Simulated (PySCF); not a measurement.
Isomers of C5H10O2Si.

All values: CAM-B3LYP/def2-SVPD (PySCF) at GFN2-xTB geometries, gas phase, one conformer each. Core orbitals are frozen in the response; Δα² is half the sum of the squared differences of the principal polarisabilities.

**Question.** Rank by HOMO energy, highest first.
A. `[CH3:1][SiH:2]([CH3:3])[CH2:4][C:5](=[O:6])[CH:7]=[O:8]` with C1–Si2–C4–C5 -77°, Si2–C4–C5–O6 90°, C4–C5–C7–O8 22°
B. `[CH3:1][SiH:2]([CH3:3])/[CH:4]=[CH:5]/[C:6](=[O:7])[OH:8]` with C1–Si2–C4–C5 120°, C4–C5–C6–O7 0°, C5–C6–O8–H 180°
C. `[CH2:1]=[CH:2][CH2:3][CH2:4][C:5](=[O:6])[O:7][SiH3:8]` with C1–C2–C3–C4 117°, C2–C3–C4–C5 -61°, C3–C4–C5–O6 -86°, C4–C5–O7–Si8 -173°
D. `[CH2:1]=[C:2]([CH2:3][SiH3:4])[O:5][C:6]([CH3:7])=[O:8]` with C1–C2–C3–Si4 113°, C1–C2–O5–C6 131°, C2–O5–C6–C7 177°
E. `[CH3:1][CH:2]([CH3:3])[SiH2:4][C:5](=[O:6])[CH:7]=[O:8]` with C1–C2–Si4–C5 -58°, C2–Si4–C5–O6 106°, Si4–C5–C7–O8 69°

**Answer.** E (-8.35 eV), D (-8.53 eV), A (-8.77 eV), C (-9.01 eV), B (-9.44 eV).

**Question.** Rank by dipole moment, lowest first.
A. `[CH3:1][SiH:2]([CH3:3])/[CH:4]=[CH:5]/[C:6](=[O:7])[OH:8]` with C1–Si2–C4–C5 120°, C4–C5–C6–O7 0°, C5–C6–O8–H 180°
B. `[CH2:1]1[CH2:2][CH:3]1[C@H:4]1[CH2:5][O:6][SiH2:7][O:8]1` with C2–C3–C4–C5 89°, C1–C2–C3–C4 110°, C3–C4–C5–O6 96°, C4–C5–O6–Si7 19°, C5–O6–Si7–O8 -7°
C. `[O:1]=[CH:2][C@H:3]1[CH2:4][O:5][CH2:6][CH2:7][SiH2:8]1` with O1–C2–C3–C4 158°, C2–C3–C4–O5 62°, C3–C4–O5–C6 74°, C4–O5–C6–C7 -73°, O5–C6–C7–Si8 56°
D. `[CH2:1]=[C:2]([CH2:3][SiH3:4])[O:5][C:6]([CH3:7])=[O:8]` with C1–C2–C3–Si4 113°, C1–C2–O5–C6 131°, C2–O5–C6–C7 177°
E. `[CH3:1][SiH:2]([CH3:3])[CH2:4][C:5](=[O:6])[CH:7]=[O:8]` with C1–Si2–C4–C5 -77°, Si2–C4–C5–O6 90°, C4–C5–C7–O8 22°
F. `[CH3:1][CH:2]([CH3:3])[SiH2:4][C:5](=[O:6])[CH:7]=[O:8]` with C1–C2–Si4–C5 -58°, C2–Si4–C5–O6 106°, Si4–C5–C7–O8 69°

**Answer.** B (1.06 D), D (1.55 D), A (1.70 D), E (2.04 D), F (2.36 D), C (3.63 D).

All values together:

```csv
SMILES,μ (D),HOMO (eV),LUMO (eV),α (Å³),Δα (Å³)
O=C[C@H]1COCC[SiH2]1,3.63,-8.66,0.22,13.06,2.29
C[SiH](C)/C=C/C(=O)O,1.70,-9.44,-0.58,14.39,6.56
C1CC1[C@H]1CO[SiH2]O1,1.06,-9.33,1.26,12.25,3.09
C[SiH](C)CC(=O)C=O,2.04,-8.77,-1.41,13.47,3.85
CC(C)[SiH2]C(=O)C=O,2.36,-8.35,-1.13,13.63,2.42
C=CCCC(=O)O[SiH3],1.99,-9.01,0.96,13.21,1.95
C=C(C[SiH3])OC(C)=O,1.55,-8.53,0.74,13.95,3.12
C=C[C@]1(O)C[Si@@H](O)C1,1.77,-8.71,0.98,13.44,5.66
```

Conformers: `[O:1]=[CH:2][C@H:3]1[CH2:4][O:5][CH2:6][CH2:7][SiH2:8]1` with O1–C2–C3–C4 158°, C2–C3–C4–O5 62°, C3–C4–O5–C6 74°, C4–O5–C6–C7 -73°, O5–C6–C7–Si8 56°; `[CH3:1][SiH:2]([CH3:3])/[CH:4]=[CH:5]/[C:6](=[O:7])[OH:8]` with C1–Si2–C4–C5 120°, C4–C5–C6–O7 0°, C5–C6–O8–H 180°; `[CH2:1]1[CH2:2][CH:3]1[C@H:4]1[CH2:5][O:6][SiH2:7][O:8]1` with C2–C3–C4–C5 89°, C1–C2–C3–C4 110°, C3–C4–C5–O6 96°, C4–C5–O6–Si7 19°, C5–O6–Si7–O8 -7°; `[CH3:1][SiH:2]([CH3:3])[CH2:4][C:5](=[O:6])[CH:7]=[O:8]` with C1–Si2–C4–C5 -77°, Si2–C4–C5–O6 90°, C4–C5–C7–O8 22°; `[CH3:1][CH:2]([CH3:3])[SiH2:4][C:5](=[O:6])[CH:7]=[O:8]` with C1–C2–Si4–C5 -58°, C2–Si4–C5–O6 106°, Si4–C5–C7–O8 69°; `[CH2:1]=[CH:2][CH2:3][CH2:4][C:5](=[O:6])[O:7][SiH3:8]` with C1–C2–C3–C4 117°, C2–C3–C4–C5 -61°, C3–C4–C5–O6 -86°, C4–C5–O7–Si8 -173°; `[CH2:1]=[C:2]([CH2:3][SiH3:4])[O:5][C:6]([CH3:7])=[O:8]` with C1–C2–C3–Si4 113°, C1–C2–O5–C6 131°, C2–O5–C6–C7 177°; `[CH2:1]=[CH:2][C@:3]1([OH:4])[CH2:5][Si@@H:6]([OH:7])[CH2:8]1` with C1–C2–C3–O4 -7°, C2–C3–O4–H -55°, C5–Si6–O7–H 48°, C2–C3–C5–Si6 -139°, C3–C5–Si6–O7 -98°, C5–Si6–C8–C3 -15°, C2–C3–C8–Si6 139°.

Cost: 8 timed runs behind this (TDDFT CAM-B3LYP/def2-SVPD; inputs of 18 atoms) took 67 s to 3.3 min of wall time each (median 2.4 min), on one thread of various Arm Neoverse and Intel Xeon processors. The hosts were shared with other jobs.
